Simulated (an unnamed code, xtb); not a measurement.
PBE against CCSD(T) for PH5, multiplicity 1. Each level is taken at its own relaxed geometries (xtb for GFN-FF, GFN1-xTB, GFN2-xTB; the unnamed code for the rest; where no basis is named, def2-TZVP; correlated levels with the program's default frozen cores; DFT functionals carry a dispersion term only where D3 is named).

The structure compared is the lowest at CCSD(T) among those that both levels reach and that pass the checks made (modes over 15 cm⁻¹, clear bonding, no singlet with degenerate open orbitals and, where defined, T1 under 0.022 for singlets or 0.03 for open shells and <S²> within 0.1 of the pure value). Its geometry at CCSD(T):

```xyz
6

P      0.0000     0.0000     0.0000
H      0.0000     0.0000     1.4742
H      0.0000     0.0000    -1.4742
H      1.4225     0.0000     0.0000
H     -0.7112     1.2319     0.0000
H     -0.7112    -1.2319     0.0000
```
Charge 0, spin multiplicity 1.

```json
[
 {"quantity": "C4v saddle (square pyramidal; mode on H atoms) above the D3h minimum (kcal/mol)", "GFN-FF": "-", "GFN1-xTB": "4.0", "GFN2-xTB": "1.5", "BLYP/6-31G*": "0.9", "HF": "3.2", "PBE": "1.0", "MP2": "2.1", "CCSD(T)": "1.8", "PBE − CCSD(T)": "-0.8"},
 {"quantity": "mean P–H bond (Å)", "GFN-FF": "1.407", "GFN1-xTB": "1.429", "GFN2-xTB": "1.425", "BLYP/6-31G*": "1.467", "HF": "1.432", "PBE": "1.461", "MP2": "1.437", "CCSD(T)": "1.443", "PBE − CCSD(T)": "+0.018"},
 {"quantity": "highest mode (cm⁻¹)", "GFN-FF": "-", "GFN1-xTB": "2435", "GFN2-xTB": "2365", "BLYP/6-31G*": "2217", "HF": "2494", "PBE": "2225", "MP2": "2427", "CCSD(T)": "2358", "PBE − CCSD(T)": "-133"},
 {"quantity": "harmonic zero-point energy (kcal/mol)", "GFN-FF": "-", "GFN1-xTB": "25.79", "GFN2-xTB": "25.78", "BLYP/6-31G*": "25.52", "HF": "28.42", "PBE": "25.21", "MP2": "27.56", "CCSD(T)": "26.94", "PBE − CCSD(T)": "-1.72"}
]
```

A dash: that level gave no like point that passes the checks, or, for GFN-FF, its modes and saddle points are not compared.

Energy differences are electronic, without zero-point terms. The ab initio and DFT runs are restricted. Only some starts were tried; other isomers or loose complexes may lie lower. Modes are matched by rank, not by symmetry. 

CCSD(T) is a level with limits of its own, so these are differences from it and not errors. Differences are taken before rounding.
GFN-FF builds its bonding topology from the geometry at which each relaxation starts.
Bonds are judged by distance (1.2 times the sum of covalent radii, 1.32 for bridging hydrogen, 1.5 where pieces are held stiffly; atoms across a flat four-ring of two O, N, S or halogen bridges, and doubly bridged s-block atoms, are not joined).
